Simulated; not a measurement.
Results of a calculation; reference values are marked as such.
Correlation energies from several functionals, in hartree. Species: N4+ [He] 2s1; Tc41+ [He]; Xe [Xe]; Fe3+ [Ar] 3d5; P4+ [Ne] 3s1. Level of theory: non-relativistic Kohn-Sham, PBE, spin-polarised, spherical densities, point nucleus (a radial shooting solver on a logarithmic mesh with Libxc functionals). Every spin shell is full or empty, so the densities are truly spherical. Functionals are evaluated on that one density, not self-consistently.

PW92: N4+ -0.21464; Tc41+ -0.28796; Xe -5.1784; Fe3+ -2.0229; P4+ -0.93642
Wigner: N4+ -0.11384; Tc41+ -0.11201; Xe -2.8816; Fe3+ -1.1359; P4+ -0.55047
PBE: N4+ -0.056983; Tc41+ -0.048209; Xe -2.9169; Fe3+ -1.0264; P4+ -0.40708
LYP: N4+ -0.074537; Tc41+ -0.050027; Xe -2.7456; Fe3+ -1.0527; P4+ -0.46530
OP (B88): N4+ -0.078163; Tc41+ -0.083044; Xe -2.6664; Fe3+ -1.0195; P4+ -0.45209
TPSS: N4+ -0.055198; Tc41+ -0.049233; Xe -2.9189; Fe3+ -1.0304; P4+ -0.40857
SCAN: N4+ -0.055993; Tc41+ -0.045668; Xe -2.9061; Fe3+ -1.0187; P4+ -0.40549
r2SCAN: N4+ -0.056094; Tc41+ -0.045668; Xe -2.9247; Fe3+ -1.0260; P4+ -0.40933
B95: N4+ -0.077260; Tc41+ -0.10452; Xe -3.5543; Fe3+ -1.2262; P4+ -0.49680

Cost: 5 timed runs behind this took 0.04 to 0.15 s of wall time each (median 0.08 s), on one thread (processor not recorded).
